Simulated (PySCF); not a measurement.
Bonds (- single, = double, # triple, : aromatic): C1-O2 1.426 Å, O2-C3 1.331 Å, C3=O4 1.202 Å, C3-C5 1.472 Å, C5-F6 1.333 Å, C5=C7 1.335 Å, C7-F8 1.304 Å, C7-F9 1.295 Å. C1 carries H10, H11, H12.

PySCF calculation with structure optimised with PBE0-D3(BJ)/def2-TZVP and NMR shieldings at B97-2/pcSseg-2/GIAO; no solvent, one averaged value for each set of equivalent atoms, single conformer, relativity neglected.

References, each an isolated molecule treated in the same way: 13C (σ = 185.38 ppm), 1H (σ = 31.64 ppm) against TMS; H2O for 17O (σ = 327.66 ppm); 19F (σ = 175.98 ppm) vs CFCl3.

```csv
atoms,nucleus,count,δ (ppm)
C5,13C,1,?
F6,19F,1,-195.2
C7,13C,1,?
F8,19F,1,-81.1
C3,13C,1,167.2
C1,13C,1,55.2
F9,19F,1,?
O4,17O,1,394.1
H10/H11/H12,1H,3,3.78
O2,17O,1,182.5
```

Fill in the missing shifts.

## Answers


- C7: 170.0 ppm, β carbon of a C=C–C=O unit; conjugation with the carbonyl draws π density from the β position
- C5: 130.3 ppm, α carbon of a C=C–C=O unit; an sp2 carbon of a C=C bond
- F9: -92.4 ppm, vinylic fluorine

Shifts are as computed. Against solution values, carbons near 30 ppm lie about +3 ppm off and those near 130 ppm about +7 ppm. Of 1211 compounds with measured shifts, 218 miss one by over three times the rms of a fit or turn the order of signals round; such compounds aren't used in these exercises. Unscaled 19F shifts against computed CFCl3 carry errors that often reach 10 to 50 ppm. Unscaled 17O shifts of doubly bonded oxygen tend to come out too high, by tens of ppm or more. Experimental scales use liquid or dissolved standards, which lie at an offset from isolated H2O (liquid H2O: subtract about 36 ppm).

The B97-2/pcSseg-2 NMR shielding run behind this (12 atoms in its input) took 68 s of wall time on one thread of Arm Neoverse V2, with a peak memory of 1.6 GiB. The host was shared with other jobs.
